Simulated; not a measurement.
A nudged elastic band was laid between two geometries of C₂H₅BO₂ (10 atoms, charge 0, multiplicity 1).

These are results of RKS revPBE-D4/STO-3G, not measurements.

```json
{"movable images": "1", "climbing image": "yes", "spring": "5.0 eV/Å²", "optimiser": "quadratic models (default)", "start path": "through a guess of the saddle point", "force threshold": "0.05 eV/Å", "iteration limit": "60", "end points": "relaxed"}
```

Initial state:

```xyz
10
Properties=species:S:1:pos:R:3
C -0.100 -1.077 1.382
C 0.922 -0.694 0.580
O 0.831 -0.074 -0.698
B -0.221 0.824 -0.929
O -0.287 1.234 -2.254
H 0.109 -1.594 2.331
H -1.155 -0.884 1.131
H 1.980 -0.927 0.834
H -0.947 1.218 -0.078
H -1.049 1.923 -2.297
```

Final state:

```xyz
10
Properties=species:S:1:pos:R:3
C -0.067 -1.093 1.369
C 0.855 -0.639 0.488
O 0.620 0.104 -0.705
B -0.475 0.983 -0.765
O -0.716 1.583 -1.987
H 0.250 -1.696 2.235
H -1.141 -0.874 1.269
H 1.934 -0.891 0.591
H -1.167 1.273 0.147
H -0.012 1.199 -2.640
```

**Question.** Which bonds break or form, and what moves?

**Answer.** No bond is made or broken. The dihedral O3–B4–O5–H10 goes from -177 to 2°.

**Question.** What energy profile does the band end with?

**Answer.** The run converged. The highest image is number 1 of 0 to 2, 18.0 kcal/mol above the first end and 20.0 kcal/mol above the last; the last end lies 2.0 kcal/mol below the first. The dihedral O3–B4–O5–H10 jumps by 97° between images 1 and 2, so the path isn't resolved there. Another band between the same ends (5 images) ends at a top of the same energy, where a vibrational analysis finds 1 clearly imaginary mode. So few images can step over the top or miss a turn of the path. Limits of this set-up: minimal basis.

```json
{"image": "0", "path coordinate (Å)": "0.00", "energy (kcal/mol)": "0.0", "dihedral O3–B4–O5–H10 (°)": "-177"}
{"image": "1", "path coordinate (Å)": "2.11", "energy (kcal/mol)": "18.0", "dihedral O3–B4–O5–H10 (°)": "-95"}
{"image": "2", "path coordinate (Å)": "4.68", "energy (kcal/mol)": "-2.0", "dihedral O3–B4–O5–H10 (°)": "2"}
```

**Question.** What is the geometry of the highest image?

**Answer.** 
```xyz
10
Properties=species:S:1:pos:R:3
C 0.036 -0.769 1.585
C 0.840 -0.778 0.498
O 0.807 0.151 -0.590
B -0.431 0.556 -1.110
O -0.380 1.399 -2.216
H 0.190 -1.504 2.392
H -0.791 -0.051 1.702
H 1.690 -1.490 0.398
H -1.433 0.052 -0.704
H -0.445 2.382 -1.952
```

Run time: 25 s on 1 thread of Intel(R) Xeon(R) Platinum 8488C (Sapphire Rapids) (shared host), peak memory 0.19 GiB.
